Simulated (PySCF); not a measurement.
# How methods differ on the ionisation energy of Rf⁷⁷⁺

Rf⁷⁷⁺ [Ar] 3d9 [3d3/2^4 3d5/2^5, M_J = 5/2] → Rf⁷⁸⁺ [Ar] 3d8 [3d3/2^4 3d5/2^4, M_J = 4], as a difference of total energies. Computed with PySCF 2.14 in an uncontracted even-tempered set (15 s from 31 bohr⁻², ratio 2.8; 13 p from 40 bohr⁻², ratio 2.8; 8 d from 40 bohr⁻², ratio 2.8; 3 f from 140 bohr⁻², ratio 3), with the two-component X2C-1e Hamiltonian. Correlated levels: [Ne] frozen; the 60 highest virtual spinors dropped. "Screened" scales the spin-orbit matrix elements by Boettger's factors to mimic the two-electron term; Breit and QED terms are absent.

```
                    method  ionisation energy (eV)
           GHF (spin-free)                 10502.1
          GMP2 (spin-free)                 10503.6
 GHF (screened spin-orbit)                 10366.5
GMP2 (screened spin-orbit)                 10367.9
```

Breit and QED terms and the two-electron picture change are absent.

The spin-free rows relax to the high-spin LS determinant and lack the spin-orbit shift.

The labels give the starting determinants; with spin-orbit coupling the two ends relaxed to ⟨J²⟩ = 8.75, ⟨L²⟩ = 6.31, ⟨S²⟩ = 1.06 and ⟨J²⟩ = 20.00, ⟨L²⟩ = 13.71, ⟨S²⟩ = 1.96.

For comparison: 10360 ± 120 eV (theoretical estimate listed by NIST; NIST Atomic Spectra Database, ionization energies).
